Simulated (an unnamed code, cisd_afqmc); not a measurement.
Species: BeH₂, charge 1, doublet. BeH2+ (parent SMILES [BeH2], doublet).
B3LYP-D3(BJ)/def2-TZVP minimum from the unnamed code:
```
Be
H 1 1.4200
H 1 1.4200 2 92.64
```
Charge +1, spin multiplicity 2.

Total energies in def2-SVP, 3 correlated electrons, 1 frozen orbitals. Radicals and triplets start from unrestricted determinants; spin-orbit coupling is neglected. Cores are frozen in correlated methods. No relativity. The Monte Carlo rows (phaseless AFQMC, CISD trial, step 0.005/hartree) carry one-sigma bars that omit the constraint's bias. Outlying blocks are dropped, and bars are widened where a walk drifts. Over all cases where full CI ran beside it in this data, AFQMC minus full CI had a median of +0.1 mEh and passed +0.4 mEh in a tenth of the cases. Full CI freezes restricted core orbitals and the other rows unrestricted ones, which leaves a small offset even where coupled cluster is exact. The UHF reference of H2Be+ (parent SMILES [BeH2], doublet) is spin-contaminated (<S^2> up to 0.04 over the pure value in the sets run). The spin of H2Be+ (parent SMILES [BeH2], doublet) was assumed, and the state is the lowest solution found for it.

```json
[
 {"method": "HF", "program": "unnamed code", "energy (Eh)": "-15.34918", "error against FCI (mEh)": "38.08"},
 {"method": "MP2", "program": "unnamed code", "energy (Eh)": "-15.37508", "error against FCI (mEh)": "12.19"},
 {"method": "CCSD", "program": "unnamed code", "energy (Eh)": "-15.38688", "error against FCI (mEh)": "0.38"},
 {"method": "CCSD(T)", "program": "unnamed code", "energy (Eh)": "-15.38715", "error against FCI (mEh)": "0.11"},
 {"method": "CCSDT", "program": "unnamed code", "energy (Eh)": "-15.38727", "error against FCI (mEh)": "0.00"},
 {"method": "AFQMC/CISD", "program": "cisd_afqmc", "energy (Eh)": "-15.3872 ± 0.0001", "error against FCI (mEh)": "0.1 ± 0.1"},
 {"method": "FCI", "program": "unnamed code", "energy (Eh)": "-15.38726", "error against FCI (mEh)": "0.00"}
]
```
